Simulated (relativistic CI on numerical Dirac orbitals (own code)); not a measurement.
Sensitivity of the levels of Db LVIII to α and to the nuclear radius

Method of calculation: Dirac-Coulomb-Breit CI, KLI orbitals optimised for each configuration, derivatives by finite differences, unscaled Slater integrals, QED left out (own radial code, finite nucleus).

Configuration list (outside the closed core [Ar] 3d10): 4s²4p⁶4d¹⁰4f², 4s²4p⁶4d⁹4f³, 4s²4p⁵4d¹⁰4f³, 4s²4p⁶4d¹⁰4f5s, 4s²4p⁶4d¹⁰4f5p, 4s²4p⁶4d¹⁰5s², 4s4p⁶4d¹⁰4f³, 4s²4p⁶4d⁹4f²5s. Levels of other configurations are missing.

With x = (α/α₀)² − 1 an excitation energy changes as ω = ω₀ + qx; K = 2q/ω₀ is the relative enhancement. Terms are leading LS components, so labels can repeat. The field-shift factor is F = δν/δ⟨r²⟩ for the transition from the lowest level.

Lowest level 4s²4p⁶4d¹⁰4f² ³H4.

```
            Level  ω₀ (cm⁻¹)  q (cm⁻¹)  F (GHz/fm²)
4s²4p⁶4d¹⁰4f² ³F2      48180      5926         2.71
4s²4p⁶4d¹⁰4f² ³P0     175921     15050         10.1
4s²4p⁶4d¹⁰4f² ³H5     251259    240700         55.3
4s²4p⁶4d¹⁰4f² ¹G4     275093    240700         56.2
4s²4p⁶4d¹⁰4f² ³F3     279104    243200         56.7
4s²4p⁶4d¹⁰4f² ¹I6     335878    247000         60.3
4s²4p⁶4d¹⁰4f² ³P2     340611    241600         58.9
4s²4p⁶4d¹⁰4f² ³P1     376431    246500         60.9
4s²4p⁶4d¹⁰4f² ³H6     533135    471000          110
4s²4p⁶4d¹⁰4f² ³F4     538800    483600          112
4s²4p⁶4d¹⁰4f² ¹D2     609270    483100          115
4s²4p⁶4d¹⁰4f² ¹S0     740025    476600          120
4s²4p⁶4d⁹4f³ ⁵H°4    2877140     32240          286
```

At this charge energies of transitions that change n are usually good to better than 1 %, and those within a shell (Δn = 0) to a few per cent.

Q: Which transition from the lowest level has the largest |K|?

A: 4s²4p⁶4d¹⁰4f² ³H5 at 251259 cm⁻¹, K = 1.92.
